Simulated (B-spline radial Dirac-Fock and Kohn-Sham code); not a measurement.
Atomic thorium: differential elastic cross section for electrons at 918 eV

The computed values come from a radial B-spline solver: relativistic (Dirac) partial waves in the static field of the Dirac-Fock atom with Furness-McCarthy exchange, without polarisation or absorption potentials.

Input of the calculation (task.json; shells as n, l, electrons):

```json
{"items": [{
  "Z": 90,
  "q": 0,
  "cfg": [[1, 0, 2], [2, 0, 2], [2, 1, 6], [3, 0, 2], [3, 1, 6], [3, 2, 10], [4, 0, 2], [4, 1, 6], [4, 2, 10], [4, 3, 14], [5, 0, 2], [5, 1, 6], [5, 2, 10], [6, 0, 2], [6, 1, 6], [6, 2, 2], [7, 0, 2]],
  "A": 232,
  "rrms": 5.7848,
  "do": "elastic",
  "energies": [[918.0, 0]],
  "theta": [5, 10, 15, 20, 25, 30, 35, 40, 45, 50, 55, 60, 65, 70, 75, 80, 85, 90, 95, 100, 105, 110, 115, 120, 125, 130, 135, 140, 145, 150, 155, 160, 165, 170, 175]
}]}
```

Launch: `python xray2_run.py task.json out`

```
θ (°)  dσ/dΩ (a₀²/sr)  Sherman function
    5             151             0.000
   10            27.7             0.000
   15            8.46            -0.006
   20            3.68            -0.013
   25            1.91            -0.010
   30            1.15             0.012
   35           0.836             0.044
   40           0.677             0.065
   45           0.532             0.066
   50           0.370             0.042
   55           0.215            -0.024
   60           0.110            -0.183
   65          0.0832            -0.292
   70           0.128            -0.133
   75           0.207            -0.007
   80           0.269             0.061
   85           0.277             0.111
   90           0.222             0.165
   95           0.127             0.252
  100          0.0396             0.461
  105         0.00496            -0.200
  110          0.0456            -0.454
  115           0.150            -0.242
  120           0.275            -0.162
  125           0.368            -0.123
  130           0.385            -0.101
  135           0.316            -0.092
  140           0.191            -0.099
  145          0.0680            -0.155
  150          0.0155            -0.351
  155          0.0821            -0.043
  160           0.276            -0.013
  165           0.559            -0.007
  170           0.856            -0.005
  175            1.08            -0.002
```

The total elastic cross section is 17.6 a₀², the first transport cross section 2.95 a₀² and the second, weighted with (3/2) sin²θ, 3.20 a₀². The mean deflection is ⟨1 − cos θ⟩ = 0.168, and 6.9 % of the collisions scatter beyond 90°.

On this grid of angles the cross section has minima near 65°, 105°, 150°, from interference among the few low partial waves with large phase shifts.

Phase shifts modulo π (rad) for κ = −1 to −5: -0.713, 0.187, 1.182, -1.009, 0.187.
